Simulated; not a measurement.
Program: an electronic-structure code. Geometries: PBE0-D4/def2-TZVP. ΔE: electronic, gas phase. CCSD(T)/CBS is the MP2 limit (def2-TZVPP, def2-QZVPP) plus CCSD(T) − MP2 in def2-TZVPP, frozen cores. DFT in def2-TZVPP. Elements past krypton have def2 core potentials. For Ge, I, Se outer-core shells are correlated without core-valence functions, which leaves a few kJ/mol of doubt a bond. Scalar relativity is left out up to krypton. Each species was taken in one conformer, which may not be the lowest.

`[CH3][GeH2][I]` + `N[SiH2]C=[Se]` → `[CH3][GeH2][CH]=[Se]` + `N[SiH2]I`  (redistribution)

**Question.** Is it downhill or uphill in electronic energy at CCSD(T)/CBS, and by how much? (Best estimate.)

**Answer.** The calculation gave: Uphill: ΔE = +5.2 kJ/mol.

**Question.** What do these levels give: r2SCAN-D4, PBE0-D4, ωB97X-V, ωB97M-V, PBE, r2SCAN, PBE0, HF/def2-TZVPP, MP2/def2-TZVPP, SCS-MP2/def2-TZVPP, HF/CBS(def2), MP2/CBS(def2)? (Estimate.)

**Answer.** The calculation gave: r2SCAN-D4 7.8, PBE0-D4 8.3, ωB97X-V 8.1, ωB97M-V 8.5, PBE 6.5, r2SCAN 7.8, PBE0 8.2, HF/def2-TZVPP 13.8, MP2/def2-TZVPP 2.1, SCS-MP2/def2-TZVPP 3.8, HF/CBS(def2) 14.6, MP2/CBS(def2) 3.2 kJ/mol.

Largest T1 diagnostic among the species: 0.014.

In def2-TZVPP, CCSD(T) changes the Hartree–Fock value by −9.7 kJ/mol (the triples alone add −1.3 kJ/mol) and MP2 changes it by −11.7 kJ/mol.

Wall times of runs on species here (7 to 10 atoms): PBE0-D4/def2-TZVPP single point (4 runs), 1.2 to 4.1 s each; wB97X-V/def2-TZVPP single point (4 runs), 2.9 to 11 s each; MP2/def2-QZVPP single point (4 runs), 7.5 to 41 s each; CCSD(T)/def2-TZVPP single point (4 runs), 22 s to 4.6 min each. They ran on 2 to 4 threads of Arm Neoverse V1 or Intel Xeon 6975P-C. The hosts were shared, and the program was a development build.
